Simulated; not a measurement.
Results of a calculation; reference values are marked as such.
Pa V, configuration [Rn] 5f0.75 6f0.25 (fractional occupations, a model configuration).

Code: a radial shooting solver on a logarithmic mesh with Libxc functionals. Model: Dirac Kohn-Sham, PBEsol, spin-unpolarised, spherical densities, finite nucleus; open shells fill j = l - 1/2 first; Fermi nuclear charge, rms radius 5.6995 fm.

Energy parts (eV):
| part | energy |
|---|---|
| total | -742244.60 |
| kinetic | 902488.32 |
| electron-nucleus | -1906282.59 |
| Hartree | 274087.42 |
| exchange-correlation | -12537.74 |

Orbitals (lengths in bohr, moments of r in powers of bohr):
| orbital | occ. | eigenvalue (eV) | <r> |
|---|---|---|---|
| 1s1/2 | 2 | -112632.8 | 0.01389 |
| 2s1/2 | 2 | -20983.16 | 0.05752 |
| 2p1/2 | 2 | -20248.84 | 0.04661 |
| 2p3/2 | 4 | -16625.83 | 0.05670 |
| 3s1/2 | 2 | -5306.598 | 0.1497 |
| 3p1/2 | 2 | -4968.182 | 0.1406 |
| 3p3/2 | 4 | -4135.999 | 0.1588 |
| 3d3/2 | 4 | -3589.868 | 0.1370 |
| 3d5/2 | 6 | -3419.944 | 0.1424 |
| 4s1/2 | 2 | -1371.430 | 0.3259 |
| 4p1/2 | 2 | -1218.665 | 0.3243 |
| 4p3/2 | 4 | -1002.822 | 0.3606 |
| 4d3/2 | 4 | -756.6957 | 0.3579 |
| 4d5/2 | 6 | -716.8591 | 0.3689 |
| 4f5/2 | 6 | -393.6410 | 0.3596 |
| 4f7/2 | 8 | -383.3686 | 0.3651 |
| 5s1/2 | 2 | -333.1284 | 0.6824 |
| 5p1/2 | 2 | -274.1721 | 0.7107 |
| 5p3/2 | 4 | -223.6720 | 0.7894 |
| 5d3/2 | 4 | -136.8401 | 0.8869 |
| 5d5/2 | 6 | -129.3323 | 0.9146 |
| 5f5/2 | 0.75 | -40.1064 | 1.359 |
| 5f7/2 | 0 | -39.2325 | 1.384 |
| 6s1/2 | 2 | -82.7547 | 1.475 |
| 6p1/2 | 2 | -65.0432 | 1.623 |
| 6p3/2 | 4 | -55.7019 | 1.809 |
| 6f5/2 | 0.25 | -15.9530 | 4.141 |
| 6f7/2 | 0 | -15.8457 | 4.178 |

The highest occupied level is 6f5/2 at -15.953 eV. The configuration is held as typed, so some empty levels lie below it. The electron density at the nucleus is 5.715e+06 e/bohr^3. Summed over all electrons, <r^2> = 51.25 bohr^2, which gives a Langevin (diamagnetic) susceptibility term of -40.6 x 10^-6 cm^3/mol.

The calculation behind this took 0.19 s on one thread (processor not recorded).
